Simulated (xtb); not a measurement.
H5BN, charge +1, singlet, at a GFN2-xTB geometry.

The xtb input:
```
$ xtb mol.xyz --gfn 1 --chrg 1 --alpb ch2cl2 --json

# file mol.xyz
7

B      0.88263881     0.09284034    -0.00737737
N     -0.61601020    -0.06784319    -0.00947475
H      1.53748945    -0.85254254     0.17141440
H      1.32021174     1.16097305    -0.15667069
H     -0.93054469     0.07651970     0.96132550
H     -0.92796378    -1.00605227    -0.28786176
H     -1.10031533     0.63180265    -0.58499732
```

Q: Give the partial charges in atom order at the level xtb with GFN1-xTB with ALPB(ch2cl2).

A: B1 0.39, N2 -0.29, H3 -0.01, H4 -0.01, H5 0.31, H6 0.30, H7 0.30

Q: Give the total energy at the level GFN1-xTB with ALPB(ch2cl2).

A: -6.9130 Eh

Q: Estimate the HOMO-LUMO gap that GFN1-xTB with ALPB(ch2cl2) returns for this input.

A: 4.58 eV
